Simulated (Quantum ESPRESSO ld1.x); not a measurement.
Values are calculated unless marked as measured or tabulated.
Species: the americium ion Am8+. Configuration: [Hg] 5f3 6p4. Code: ld1.x of Quantum ESPRESSO 7.5. Model: Dirac Kohn-Sham, PBEsol, spin-unpolarised, spherical densities, point nucleus; open shells fill j = l - 1/2 first.

X-ray form factor f0, the Fourier transform of the density (f0(0) = 87):

sin(theta)/lambda (1/angstrom),f0 (electrons)
0.05,86.395
0.1,84.651
0.15,81.965
0.2,78.609
0.25,74.877
0.3,71.026
0.4,63.677
0.5,57.312
0.6,51.951
0.8,43.438
1,36.942
1.25,30.670
1.5,25.695
2,18.669

Run time: the run behind this needed 0.96 s on one thread (processor not recorded).
